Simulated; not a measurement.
## Nudged elastic band run: CH6ClNOSi

input.yaml

```yaml
crystal:
  periodic: [false, false, false]
  atoms:
    - { symbol: "N", position_ang: [-1.398878, -0.247985, -0.48363] }
    - { symbol: Si, position_ang: [0.303303, -0.085163, -0.924847] }
    - { symbol: C, position_ang: [1.022622, 0.175623, 0.83043] }
    - { symbol: O, position_ang: [0.418238, -0.671815, 1.721096] }
    - { symbol: Cl, position_ang: [0.599809, 2.004475, 1.218837] }
    - { symbol: H, position_ang: [-1.893933, 0.624557, -0.298391] }
    - { symbol: H, position_ang: [-1.978649, -0.831461, -1.084051] }
    - { symbol: H, position_ang: [0.71841, -1.409672, -1.481717] }
    - { symbol: H, position_ang: [0.670306, 1.020416, -1.857238] }
    - { symbol: H, position_ang: [2.108627, 0.145805, 0.976902] }
    - { symbol: H, position_ang: [-0.504555, -0.781678, 1.40331] }
basis:
  gaussian: { orbitals: cc-pVDZ }
hamiltonian:
  xc: b3lyp
  dispersion: d4
neb:
  order_check: false
  images: 7
  f_tol: 0.5
  max_iterations: 60
  final_atoms:
    - { symbol: "N", position_ang: [-1.21733139, -0.26541877, -0.2793728] }
    - { symbol: Si, position_ang: [0.37855183, -0.01241254, -1.11281896] }
    - { symbol: C, position_ang: [1.52516051, 0.32668505, 0.39383418] }
    - { symbol: O, position_ang: [0.67296308, -0.66251484, 1.41434714] }
    - { symbol: Cl, position_ang: [0.81717461, 2.01990352, 0.94234128] }
    - { symbol: H, position_ang: [-1.7510068, 0.59347294, -0.13438365] }
    - { symbol: H, position_ang: [-1.84242303, -0.96523192, -0.68018679] }
    - { symbol: H, position_ang: [0.6594939, -1.32948324, -1.76631364] }
    - { symbol: H, position_ang: [0.37449552, 1.08543857, -2.12136928] }
    - { symbol: H, position_ang: [0.75968235, -0.2500866, 2.29104332] }
    - { symbol: H, position_ang: [-0.31146057, -0.59725018, 1.07358021] }
  initial_path:
    images:
      - { positions_ang: [[-1.398878, -0.247985, -0.48363], [0.303303, -0.085163, -0.924847], [1.022622, 0.175623, 0.83043], [0.418238, -0.671815, 1.721096], [0.599809, 2.004475, 1.218837], [-1.893933, 0.624557, -0.298391], [-1.978649, -0.831461, -1.084051], [0.71841, -1.409672, -1.481717], [0.670306, 1.020416, -1.857238], [2.108627, 0.145805, 0.976902], [-0.504555, -0.781678, 1.40331]] }
      - { positions_ang: [[-1.42479241, -0.20091814, -0.55497426], [0.26269346, -0.02989873, -0.92530662], [1.01635703, 0.18660919, 0.80275913], [0.48057287, -0.67266877, 1.72566789], [0.65412713, 1.96585989, 1.26234969], [-1.91086699, 0.46331758, -0.65241079], [-1.91837377, -0.85378978, -0.90431659], [0.68491961, -1.31885115, -1.53520531], [0.60195578, 1.09996058, -1.82854812], [2.03089476, -0.05637623, 1.02269906], [-0.41218746, -0.64014244, 1.60798692]] }
      - { positions_ang: [[-1.45070683, -0.15385129, -0.62631853], [0.22208392, 0.02536554, -0.92576624], [1.01009206, 0.19759538, 0.77508826], [0.54290775, -0.67352253, 1.73023978], [0.70844525, 1.92724478, 1.30586238], [-1.92780098, 0.30207816, -1.00643057], [-1.85809854, -0.87611856, -0.72458218], [0.65142921, -1.22803031, -1.58869362], [0.53360555, 1.17950515, -1.79985824], [1.95316251, -0.25855745, 1.06849612], [-0.31981991, -0.49860687, 1.81266384]] }
      - { positions_ang: [[-1.47662124, -0.10678443, -0.69766279], [0.18147439, 0.08062982, -0.92622586], [1.0038271, 0.20858157, 0.74741739], [0.60524262, -0.6743763, 1.73481168], [0.76276338, 1.88862967, 1.34937507], [-1.94473498, 0.14083874, -1.36045036], [-1.79782331, -0.89844734, -0.54484777], [0.61793882, -1.13720946, -1.64218193], [0.46525533, 1.25904973, -1.77116837], [1.87543027, -0.46073868, 1.11429318], [-0.22745237, -0.35707131, 2.01734075]] }
      - { positions_ang: [[-1.50253566, -0.05971757, -0.76900706], [0.14086485, 0.13589409, -0.92668548], [0.99756213, 0.21956775, 0.71974652], [0.66757749, -0.67523007, 1.73938357], [0.81708151, 1.85001456, 1.39288776], [-1.96166897, -0.02040068, -1.71447014], [-1.73754808, -0.92077612, -0.36511337], [0.58444843, -1.04638862, -1.69567024], [0.39690511, 1.33859431, -1.74247849], [1.79769803, -0.6629199, 1.16009024], [-0.13508483, -0.21553575, 2.22201767]] }
      - { positions_ang: [[-1.43123459, -0.11114287, -0.64659849], [0.20028659, 0.09881743, -0.97321885], [1.12946172, 0.24634708, 0.63826844], [0.66892389, -0.67205126, 1.65812446], [0.81710478, 1.8924868, 1.28025114], [-1.90900342, 0.13306772, -1.31944852], [-1.76376682, -0.93189007, -0.44388172], [0.60320979, -1.11716227, -1.71333109], [0.39130271, 1.27530537, -1.83720119], [1.53819411, -0.55971158, 1.44282851], [-0.17917876, -0.31096436, 1.93490831]] }
      - { positions_ang: [[-1.35993353, -0.16256817, -0.52418993], [0.25970834, 0.06174078, -1.01975222], [1.26136132, 0.2731264, 0.55679035], [0.67027029, -0.66887245, 1.57686535], [0.81712806, 1.93495904, 1.16761452], [-1.85633788, 0.28653613, -0.9244269], [-1.78998556, -0.94300402, -0.52265008], [0.62197116, -1.18793593, -1.73099194], [0.38570031, 1.21201644, -1.93192388], [1.27869019, -0.45650325, 1.72556678], [-0.2232727, -0.40639296, 1.64779894]] }
      - { positions_ang: [[-1.28863246, -0.21399347, -0.40178136], [0.31913008, 0.02466412, -1.06628559], [1.39326092, 0.29990573, 0.47531226], [0.67161668, -0.66569364, 1.49560625], [0.81715133, 1.97743128, 1.0549779], [-1.80367234, 0.44000454, -0.52940527], [-1.8162043, -0.95411797, -0.60141843], [0.64073253, -1.25870958, -1.74865279], [0.38009792, 1.1487275, -2.02664658], [1.01918627, -0.35329492, 2.00830505], [-0.26736664, -0.50182157, 1.36068958]] }
      - { positions_ang: [[-1.21733139, -0.26541877, -0.2793728], [0.37855183, -0.01241254, -1.11281896], [1.52516051, 0.32668505, 0.39383418], [0.67296308, -0.66251484, 1.41434714], [0.81717461, 2.01990352, 0.94234128], [-1.7510068, 0.59347294, -0.13438365], [-1.84242303, -0.96523192, -0.68018679], [0.6594939, -1.32948324, -1.76631364], [0.37449552, 1.08543857, -2.12136928], [0.75968235, -0.2500866, 2.29104332], [-0.31146057, -0.59725018, 1.07358021]] }
```

Launched with:

```bash
$ dft run input.yaml --threads 2 --pin off --max-ram 3072MiB --backend cpu --events-out ev --progress --plain --runs-dir out
```

Output, in part (warnings, iteration lines, the closing report on the highest movable image, with atoms numbered from 0):

```
NEB end point (image 0): max|allowed force component| = 1.895e-2 eV/Å (the criterion of neb.relax_end_points is 1.000e-1)
NEB end point (image 8): max|allowed force component| = 9.725e-3 eV/Å (the criterion of neb.relax_end_points is 1.000e-1)
NEB iter   1: max|band force component| = 4.662e1 eV/Å  barrier→ = 13.4968 eV  barrier← = 10.3703 eV  Δτ_max = 0.2000 Å  (242 SCF iters)
NEB iter   2: max|band force component| = 5.325e0 eV/Å  barrier→ = 4.4338 eV  barrier← = 1.3073 eV  Δτ_max = 0.2000 Å  (220 SCF iters)
NEB iter   3: max|band force component| = 3.810e0 eV/Å  barrier→ = 4.0122 eV  barrier← = 0.8857 eV  Δτ_max = 0.1969 Å  (202 SCF iters)
NEB iter   4: max|band force component| = 2.629e0 eV/Å  barrier→ = 3.8523 eV  barrier← = 0.7258 eV  Δτ_max = 0.2000 Å  (203 SCF iters)
NEB iter   5: max|band force component| = 1.107e0 eV/Å  barrier→ = 3.6499 eV  barrier← = 0.5234 eV  Δτ_max = 0.2000 Å  (196 SCF iters)
NEB iter   6: max|band force component| = 1.522e0 eV/Å  barrier→ = 3.5201 eV  barrier← = 0.3936 eV  Δτ_max = 0.0999 Å  (201 SCF iters)
NEB iter   7: max|band force component| = 1.667e0 eV/Å  barrier→ = 3.6745 eV  barrier← = 0.5480 eV  Δτ_max = 0.1003 Å  (195 SCF iters)
NEB iter   8: max|band force component| = 1.804e0 eV/Å  barrier→ = 3.6446 eV  barrier← = 0.5181 eV  Δτ_max = 0.1233 Å  (195 SCF iters)
NEB iter   9: max|band force component| = 2.012e0 eV/Å  barrier→ = 3.6120 eV  barrier← = 0.4855 eV  Δτ_max = 0.1824 Å  (199 SCF iters)
NEB iter  10: max|band force component| = 2.260e0 eV/Å  barrier→ = 3.7181 eV  barrier← = 0.5916 eV  Δτ_max = 0.1861 Å  (199 SCF iters)
NEB iter  11: max|band force component| = 2.509e0 eV/Å  barrier→ = 3.9908 eV  barrier← = 0.8643 eV  Δτ_max = 0.0883 Å  (208 SCF iters)
NEB iter  12: max|band force component| = 1.259e0 eV/Å  barrier→ = 3.7264 eV  barrier← = 0.5999 eV  Δτ_max = 0.1846 Å  (208 SCF iters)
NEB iter  13: max|band force component| = 3.649e0 eV/Å  barrier→ = 4.0035 eV  barrier← = 0.8770 eV  Δτ_max = 0.0911 Å  (223 SCF iters)
NEB iter  14: max|band force component| = 1.066e0 eV/Å  barrier→ = 3.6969 eV  barrier← = 0.5704 eV  Δτ_max = 0.1823 Å  (211 SCF iters)
NEB iter  15: max|band force component| = 1.075e0 eV/Å  barrier→ = 3.7441 eV  barrier← = 0.6176 eV  Δτ_max = 0.0900 Å  (218 SCF iters)
NEB iter  16: max|band force component| = 1.346e0 eV/Å  barrier→ = 3.7202 eV  barrier← = 0.5937 eV  Δτ_max = 0.0447 Å  (215 SCF iters)
NEB iter  17: max|band force component| = 7.190e-1 eV/Å  barrier→ = 3.6409 eV  barrier← = 0.5144 eV  Δτ_max = 0.0890 Å  (209 SCF iters)
NEB iter  18: max|band force component| = 1.159e0 eV/Å  barrier→ = 3.5666 eV  barrier← = 0.4402 eV  Δτ_max = 0.0439 Å  (214 SCF iters)
NEB iter  19: max|band force component| = 2.746e-1 eV/Å  barrier→ = 3.5394 eV  barrier← = 0.4129 eV  CI = image 4  Δτ_max = 0.0000 Å  (419 SCF iters)
Total energy: -25070.65950085 eV, -921.3297431530 hartree
Atom 0 at    -1.390911    -0.147657    -0.515010 Å, force    -0.058391     0.012807    -0.052214 eV/Å
Atom 1 at     0.276486    -0.008927    -1.046716 Å, force     0.048030     0.033481     0.111081 eV/Å
Atom 2 at     1.298398     0.735791     0.414901 Å, force    -0.007412     0.046643    -0.181912 eV/Å
Atom 3 at     0.726080    -1.145728     1.665127 Å, force     0.053450     0.207211    -0.104234 eV/Å
Atom 4 at     0.406797     2.106800     1.045910 Å, force    -0.040811     0.024897     0.004819 eV/Å
Atom 5 at    -1.900656     0.727683    -0.403152 Å, force    -0.002321     0.001205    -0.042008 eV/Å
Atom 6 at    -1.973271    -0.802028    -1.035141 Å, force    -0.011426    -0.018977     0.010346 eV/Å
Atom 7 at     0.774081    -1.364185    -1.411112 Å, force    -0.009127     0.030180     0.007529 eV/Å
Atom 8 at     0.544472     0.948980    -2.177311 Å, force    -0.024565    -0.003152    -0.036389 eV/Å
Atom 9 at     1.410921    -0.407319     1.592322 Å, force     0.072625    -0.308689     0.244622 eV/Å
Atom 10 at    -0.107097    -0.700306     1.890883 Å, force    -0.020051    -0.025606     0.038361 eV/Å
Dipole moment:    -0.556326     0.167928    -0.202171 e Å
```

The forces met the threshold. The threshold of 0.5 eV/Å is loose, so the images may lie well off the minimum-energy path. Neighbouring images differ by up to 1.9 eV, so the band resolves the path poorly. The order of the stationary point at the top wasn't checked. The orbitals stay closed-shell, which can raise the energy where a bond breaks towards radicals; this wasn't checked here.

Final band (atoms are numbered from 1 in the order of the input):

| image | path coordinate (Å) | energy (eV) | C3–H10 (Å) | O4–H10 (Å) |
| --- | --- | --- | --- | --- |
| 0 | 0.00 | 0.00 | 1.10 | 2.02 |
| 1 | 0.51 | 0.22 | 1.09 | 1.92 |
| 2 | 1.02 | 1.62 | 1.07 | 1.68 |
| 3 | 1.53 | 3.47 | 1.18 | 1.37 |
| 4 | 2.04 | 3.54 | 1.64 | 1.01 |
| 5 | 2.55 | 3.42 | 2.07 | 0.97 |
| 6 | 3.09 | 3.29 | 2.21 | 0.97 |
| 7 | 3.63 | 3.18 | 2.18 | 0.97 |
| 8 | 4.17 | 3.13 | 2.13 | 0.97 |

The run took 4 min on 2 threads of Intel(R) Xeon(R) 6975P-C (Granite Rapids), on a shared host, peak memory 0.29 GiB.
